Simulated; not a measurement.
```yaml
crystal:
  periodic: [false, false, false]
  atoms:
    - {symbol: Be, position_ang: [-2.265116, -1.532208, -0.007639]}
    - {symbol: Be, position_ang: [2.025523, 1.377498, 0.165911]}
    - {symbol: Be, position_ang: [0.225119, 0.227074, 0.701962]}
    - {symbol: Br, position_ang: [3.621715, 2.439579, 0.448959]}
    - {symbol: Br, position_ang: [-1.383874, -0.780369, 1.703142]}
    - {symbol: Br, position_ang: [0.707073, 0.407858, -1.321311]}
    - {symbol: Br, position_ang: [-2.930429, -2.139431, -1.691014]}
basis:
  gaussian: {orbitals: def2-TZVP, initial_orbitals: start.molden}
total_charge: 1
magnetization: {spin_polarized: true, initial_magnetization: 1}
hamiltonian: {xc: {name: wB97X-V}}
scf: {omitted_lower_state_checks: [starts]}
output: {orbitals: {seedname: orbitals}}
```

The file start.molden holds the orbitals of an earlier run on this structure, at another level or in another basis.

```sh
$ dft run in.yaml --threads 4 --pin off --events-out ev --progress --plain --max-ram 4787MiB
```

Task: Does this run fit into the memory that it is given?

Result: No. It has 249 basis functions, and the program plans for 6 GiB where 5 GiB are given.

The wB97X-V/def2-TZVP single point behind this (7 atoms in its input) lasted 4.2 s of wall time on 4 threads of Intel Xeon at 2.5 GHz. The host was shared, and the program was a development build.
